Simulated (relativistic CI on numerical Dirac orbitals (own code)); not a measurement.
**Hs: what numerical and physical settings do to a radial Dirac CI calculation**

Reference input:

```
atom Hs  Z=108  charge=0  electrons=108
nucleus A=269  rms_radius_fm=5.9666
hamiltonian dirac-coulomb  breit=on  qed=on  c_scale=1
orbitals kli  potential=per-configuration
slater_scale 1
correlation none
mixing on
grid step=0.0125 r_max=323.6
scf mixing=0.4 start=green max_iterations=150 tolerance=2e-08 node_fill=0.05
configurations
  [Rn] 5f14 6d6 7s2
  [Rn] 5f14 6d7 7s
  [Rn] 5f14 6d8
end
```

Computed lowest total energy -42719.10650 Ha, first excitation 1765.8 cm⁻¹, 38 SCF steps. Runs with settings changed; * marks those that are bad on purpose (the QED terms keep the true α when c is scaled):

```csv
Changed,Outcome,Lowest level,ΔE (Ha),First excitation (cm⁻¹),SCF steps,Message
SCF mixing 0.2,converged,6d⁶7s² ⁵D4,2.41e-08,1765.8,55,
"iteration limit 30, Breit term off",converged,6d⁶7s² ⁵D4,-68.9,1767.7,38,
"speed of light × 2, SCF tolerance 1e-10",converged,6d⁷7s ⁵F5,4220,1849.6,47,
iteration limit 6 *,not converged,,,,6,SCF of 1s2 2s2 2p6 3s2 3p6 3d10 4s2 4p6 4d10 4f14 5s2 5p6 5d10 5f14 6s2 6p6 6d6 7s2 did not converge
grid step 0.3 *,converged,6d⁶7s² ⁵D4,-19.3,2270.6,39,orbitals of one symmetry overlap by 4.6e-02
```

With so few configurations and no correlation, terms lie too far apart (by 10 to 50 % near neutrality), their order can be wrong, and levels of other configurations are missing.
